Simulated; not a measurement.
Calculated with an electronic-structure code (gas phase, PBE0-D4/def2-TZVP geometries, no zero-point term in ΔE). CCSD(T)/CBS adds triple-zeta CCSD(T) − MP2 to the extrapolated MP2 energy (def2 sets, frozen cores). DFT in def2-TZVPP. B3LYP here is the variant with VWN-RPA as its local correlation; programs differ in this. One conformer a species, not always the lowest.

Reaction (ligand exchange at a B–N bond): `CBNBN` + `BNC` → `BN(C)BC` + `NBN`

```
             level  ΔE (kJ/mol)  difference from CCSD(T)/CBS
            PBE-D4         36.0                          5.9
         r2SCAN-D4         33.8                          3.7
          B3LYP-D4         33.4                          3.3
           ωB97X-V         31.0                          0.9
           ωB97M-V         31.4                          1.3
            B2PLYP         33.7                          3.6
               PBE         38.0                          7.9
            r2SCAN         34.4                          4.3
              PBE0         35.1                          5.0
    MP2/def2-TZVPP         28.2                         -1.9
SCS-MP2/def2-TZVPP         29.5                         -0.6
CCSD(T)/def2-TZVPP         31.6                          1.5
    MP2/def2-QZVPP         27.2                         -2.9
SCS-MP2/def2-QZVPP         28.6                         -1.5
     MP2/CBS(def2)         26.8                         -3.3
    CCSD/CBS(def2)         29.9                         -0.2
       CCSD(T)/CBS         30.1                            0
```

Largest T1 diagnostic among the species: 0.012.

The D4 term adds −3.3 kJ/mol with B3LYP and −1.8 kJ/mol with PBE0; it sums over pairs of atoms, weighted by their polarisabilities, and B3LYP, whose exchange is more repulsive, gets the larger term.

CCSD(T)/CBS has its own doubt, a few kJ/mol and more with outer-core shells, so smaller differences from it don't rank the levels.

Wall-clock times of runs on species here (8 to 14 atoms): PBE0-D4/def2-TZVPP single point (4 runs), 0.85 to 3.1 s each; B97M-V/def2-TZVPP single point (3 runs), 2.5 to 5 s each; r2SCAN-D4/def2-TZVPP single point (4 runs), 1.5 to 5 s each; wB97M-V/def2-TZVPP single point (4 runs), 3 to 12 s each; MP2/def2-QZVPP single point (4 runs), 4.6 to 29 s each; CCSD(T)/def2-TZVPP single point (4 runs), 10 s to 3.3 min each. They ran on 2 to 4 threads of Arm Neoverse V1 or Arm Neoverse V2 (where recorded). Some hosts were shared, and the program was a development build.
